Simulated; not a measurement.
Values are calculated unless marked as measured or tabulated.
Correlation energies from several functionals, in hartree. Species: Mo+ [Kr] 4d5; Rb22+ [Ne] 3s2 3p3; Ru14+ [Ar] 3d10 4s2; Rf3+ [Rn] 5f14 7s1; Cu+ [Ar] 3d10. Level of theory: non-relativistic Kohn-Sham, PBE, spin-polarised, spherical densities, point nucleus (a radial shooting solver on a logarithmic mesh with Libxc functionals). Every spin shell is full or empty, so the densities are truly spherical. Functionals are evaluated on that one density, not self-consistently.

| functional | Mo+ | Rb22+ | Ru14+ | Rf3+ | Cu+ |
|---|---|---|---|---|---|
| PW92 | -3.7982 | -1.6096 | -3.2041 | -11.073 | -2.5138 |
| Wigner | -2.0750 | -0.74740 | -1.6434 | -5.4874 | -1.4921 |
| Chachiyo | -3.7422 | -1.5852 | -3.1695 | -10.965 | -2.4748 |
| PBE | -2.0738 | -0.63597 | -1.6052 | -6.6661 | -1.3261 |
| PBEsol | -2.3581 | -0.75815 | -1.8428 | -7.4154 | -1.5187 |
| SCAN | -2.0717 | -0.65242 | -1.6128 | -6.7328 | -1.3407 |
| r2SCAN | -2.0865 | -0.65912 | -1.6260 | -6.7341 | -1.3474 |
| Tao-Mo | -1.9923 | -0.59273 | -1.5436 | -6.5494 | -1.2637 |

Cost: 5 timed runs behind this took 0.26 to 0.52 s of wall time each (median 0.3 s), on one thread (processor not recorded).
